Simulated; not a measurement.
Reaction (formal exchange of groups at the Si–H bond): `Cl[SiH2]I` + `CC(F)CF` → `F[SiH](Cl)I` + `CC(C)F`

Gas-phase electronic energies from the program, PBE0-D4/def2-TZVP geometries. CCSD(T)/CBS is the MP2 limit (def2-TZVPP, def2-QZVPP) plus CCSD(T) − MP2 in def2-TZVPP, frozen cores. Functionals use def2-TZVPP. B3LYP here is the variant with VWN-RPA as its local correlation; programs differ in this. HSE06 is defined as in plane-wave codes. Elements past krypton have def2 core potentials. For I outer-core shells are correlated without core-valence functions, which leaves a few kJ/mol of doubt a bond. Each species was taken in one conformer, which may not be the lowest.

| level | ΔE (kJ/mol) | difference from CCSD(T)/CBS |
| --- | --- | --- |
| PBE-D4 | -215.1 | 14.8 |
| r2SCAN-D4 | -226.5 | 3.4 |
| PBE0-D4 | -218.3 | 11.6 |
| r2SCAN0-D4 | -227.2 | 2.7 |
| HSE06-D4 | -217.9 | 12.0 |
| CAM-B3LYP-D4 | -223.5 | 6.4 |
| revPBE | -211.9 | 18.0 |
| r2SCAN | -226.3 | 3.6 |
| PBE0 | -217.2 | 12.7 |
| B3LYP | -220.1 | 9.8 |
| CAM-B3LYP | -222.4 | 7.5 |
| CCSD/def2-SVP | -203.6 | 26.3 |
| CCSD(T)/def2-SVP | -203.4 | 26.5 |
| CCSD(T)/def2-TZVPP | -225.1 | 4.8 |
| MP2/def2-QZVPP | -239.7 | -9.8 |
| HF/CBS(def2) | -222.4 | 7.5 |
| CCSD(T)/CBS | -229.9 | 0 |

Largest T1 diagnostic among the species: 0.010.

From PBE to PBE0 (25 % exact exchange), in def2-TZVPP and without D4, ΔE moves by −3.4 kJ/mol. At CCSD(T), def2-SVP lies +26.5 kJ/mol from the extrapolated value and def2-TZVPP +4.8 kJ/mol. In def2-TZVPP, CCSD(T) changes the Hartree–Fock value by −5.4 kJ/mol (the triples alone add −0.1 kJ/mol) and MP2 changes it by −16.4 kJ/mol.

CCSD(T)/CBS has its own doubt, a few kJ/mol and more with outer-core shells, so smaller differences from it don't rank the levels.

Wall-clock times of runs on species here (5 to 11 atoms): PBE-D4/def2-TZVPP single point (4 runs), 1.3 to 2.7 s each; HSE06-D4/def2-TZVPP single point (4 runs), 1.6 to 4.1 s each; B3LYP-D4/def2-TZVPP single point (4 runs), 2.1 to 5.5 s each; r2SCAN-D4/def2-TZVPP single point (4 runs), 2.2 to 6.5 s each; PBE0-D4/def2-TZVP relaxation (4 runs), 9.5 to 31 s each; PBE0-D4/def2-TZVP vibrational analysis (4 runs), 22 s to 2 min each. They ran on 2 to 4 threads (processor not recorded). The program was a development build.
